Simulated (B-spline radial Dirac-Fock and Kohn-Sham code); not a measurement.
**Pa²²⁺: scattering cross sections and density moments**

System: protactinium as Pa²²⁺, [Xe] 4f14 5d1.

The computed values come from a radial finite-basis atomic code: relativistic Hartree-Fock (Dirac-Fock) wave functions, averaged over the configuration.

- Sum of ⟨r⟩: 20.74 bohr
- Sum of ⟨r²⟩: 10.11 bohr²
- Sum of ⟨1/r⟩: 752.25 per bohr
- Langevin diamagnetic susceptibility: -8.01 × 10⁻⁶ cm³/mol
- Lamb shielding (α²/3)Σ⟨1/r⟩: 13350 ppm

Coherent scattering is the Thomson cross section weighted by f₀², without anomalous dispersion; incoherent scattering is Klein-Nishina weighted by S. The Lamb formula is the non-relativistic shielding expression. Electron correlation is left out.

```
hν (keV)  coherent (b)  incoherent (b)  incoherent per electron (b)
       5          2699           2.728                       0.0395
      20         973.5           14.01                        0.203
      30         582.1           18.47                        0.268
      50         284.7           23.53                        0.341
     100         93.99           26.60                        0.385
     200         28.20           25.05                        0.363
     500         5.249           19.22                        0.279
    1000         1.387           14.35                        0.208
```

Incoherent scattering overtakes coherent scattering between 200 and 500 keV.
